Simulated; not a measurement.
Ionisation ladder of uranium, from U XXV to U XLVI. Each ion is in the ground configuration listed by NIST, and IE = E(next ion) - E(this ion). Method: scalar-relativistic Kohn-Sham, SCAN, spin-polarised, spherical densities, finite nucleus; open shells are filled with parallel spins first (spin-orbit coupling, left out, can overturn this in heavy ions); meta-GGA in the generalised Kohn-Sham scheme; Fermi nuclear charge, rms radius 5.8571 fm; computed with a radial shooting solver on a logarithmic mesh with Libxc functionals.

\begin{tabular}{lrrrrrr}
species & configuration & IE, Delta-SCF (eV) & <r> HOMO (bohr) & IE, NIST (eV) & kind & error (eV) \\ \hline
U XXV & [Xe] 4f14 & 737.66 & 0.692 & 730 & theory & +7.7 \\
U XXVI & [Kr] 4d10 4f14 5s2 5p5 & 768.80 & 0.686 & 770 & theory & -1.2 \\
U XXVII & [Kr] 4d10 4f14 5s2 5p4 & 799.87 & 0.681 & 800 & theory & -0.1 \\
U XXVIII & [Kr] 4d10 4f14 5s2 5p3 & 840.99 & 0.677 & 840 & theory & +1.0 \\
U XXIX & [Kr] 4d10 4f14 5s2 5p2 & 872.98 & 0.672 & 930 & theory & -57.0 \\
U XXX & [Kr] 4d10 4f14 5s2 5p1 & 905.03 & 0.666 & 970 & theory & -65.0 \\
U XXXI & [Kr] 4d10 4f14 5s2 & 1059.7 & 0.613 & 1070 & theory & -10.3 \\
U XXXII & [Kr] 4d10 4f14 5s1 & 1098.4 & 0.609 & 1110 & theory & -11.6 \\
U XXXIII & [Kr] 4d10 4f14 & 1297.2 & 0.338 & 1210 & theory & +87.2 \\
U XXXIV & [Kr] 4d10 4f13 & 1359.6 & 0.334 & 1290 & theory & +69.6 \\
U XXXV & [Kr] 4d10 4f12 & 1422.9 & 0.331 & 1370 & theory & +52.9 \\
U XXXVI & [Kr] 4d10 4f11 & 1487.2 & 0.328 & 1440 & theory & +47.2 \\
U XXXVII & [Kr] 4d10 4f10 & 1552.3 & 0.324 & 1520 & theory & +32.3 \\
U XXXVIII & [Kr] 4d10 4f9 & 1618.2 & 0.321 & 1590 & theory & +28.2 \\
U XXXIX & [Kr] 4d10 4f8 & 1684.9 & 0.318 & 1670 & theory & +14.9 \\
U XL & [Kr] 4d10 4f7 & 1775.4 & 0.314 & 1750 & theory & +25.4 \\
U XLI & [Kr] 4d10 4f6 & 1845.5 & 0.311 & 1830 & theory & +15.5 \\
U XLII & [Kr] 4d10 4f5 & 1916.5 & 0.308 & 1910 & theory & +6.5 \\
U XLIII & [Kr] 4d10 4f4 & 1988.3 & 0.305 & 1990 & theory & -1.7 \\
U XLIV & [Kr] 4d10 4f3 & 2060.9 & 0.302 & 2070 & theory & -9.1 \\
U XLV & [Kr] 4d10 4f2 & 2134.3 & 0.300 & 2140 & theory & -5.7 \\
U XLVI & [Kr] 4d10 4f1 & 2208.4 & 0.297 & 2220 & theory & -11.6 \\
\end{tabular}

Reference values: NIST Atomic Spectra Database (exp. = measured, semi-emp. = semi-empirical, theory = theoretical value adopted there). The ionisation energy per charge of the ion left behind rises most, in proportion, at U XXXIII ([Kr] 4d10 4f14), from 34.326 to 39.309 eV. Open shells are spherical and high-spin; term and fine-structure splittings are not resolved. Spin-orbit splitting is averaged out at the scalar-relativistic level.

Cost: 23 timed runs behind this took 0.24 to 0.34 s of wall time each (median 0.26 s), on one thread (processor not recorded).
